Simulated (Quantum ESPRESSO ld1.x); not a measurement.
Results of a calculation; reference values are marked as such.
The aim is the radium ion Ra2+ in [Rn]. This ld1.x (Quantum ESPRESSO 7.5) run was made with `OMP_NUM_THREADS=1 ld1.x < ld1.in > ld1.out`. Can the result be used? Name any fault.

```
 &input
    zed=88.0,
    iswitch=1,
    rel=1,
    dft='BLYP',
    config='[Rn] 5g1',
    prefix='ld1',
    max_out_wfc=37,
    file_charge='ld1.rho',
 /
```

Output (excerpt):

```
     Program LD1 v.7.5 starts

 %%%%%%%%%%%%%%%%%%%%%%%%%%%%%%%%%%%%%%%%%%%%%%%%%%%%%%%%%%%%%%%%%%%%%%%%%%%%%%
     Error in routine el_config (16):
     l not found:G
 %%%%%%%%%%%%%%%%%%%%%%%%%%%%%%%%%%%%%%%%%%%%%%%%%%%%%%%%%%%%%%%%%%%%%%%%%%%%%%

     stopping ...
```

Answer. No (refused). The line at issue: config='[Rn] 5g1'. The program stops in el_config with "l not found:G": the config string knows s, p, d and f alone. The sound input gives -24974.930 hartree.
